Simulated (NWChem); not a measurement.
Molecule: InH$_{5}$O; SMILES of its parts O.[InH3]

```xyz
7

In    -0.0059    -0.3973     0.0000
H      0.9010    -0.4142     1.5053
H      0.9010    -0.4142    -1.5053
H     -1.7127    -0.7527     0.0000
O     -0.0861     2.0485     0.0000
H      0.4434     2.3303     0.7713
H      0.4434     2.3303    -0.7713
```
Atoms are numbered in this order, from 1.

Computed with NWChem. Medium grid unless said otherwise, to which SCAN and Minnesota functionals are sensitive. Coordinates come from a PBE-D3(BJ)/def2-SVP optimisation. def2 effective core potentials on In; no spin-orbit coupling. Hybrids' shares of exact exchange are those that their runs print; pure functionals count as 0. The functionals differ in more than this share.

```csv
row,share of exact exchange,highest occupied level (eV)
PBE/def2-SVP,0.00,-6.31
revPBE/def2-SVP,0.00,-6.28
B3LYP/def2-SVP,0.20,-7.31
PBE0/def2-SVP,0.25,withheld
MPW1K/def2-SVP,0.43,-8.41
M06-2X/def2-SVP,0.54,-8.58
```

Task: Fit a straight line of the last column on the one before it, predict the withheld value, and compare with the run.

Result: 
1. Means of the 5 shown rows: x = 0.234, y = -7.378. Slope Σ(x − x̄)(y − ȳ)/Σ(x − x̄)² = -1.079/0.2427 = -4.446; intercept -6.338.
2. The shown rows scatter about the line by 0.111 (root mean square); the largest residual is -0.16, at MPW1K/def2-SVP.
3. At x = 0.25 (PBE0/def2-SVP; inside the shown range) the line gives -7.45.
4. The run gives -7.51, -0.06 from the line, 0.5 times the scatter.
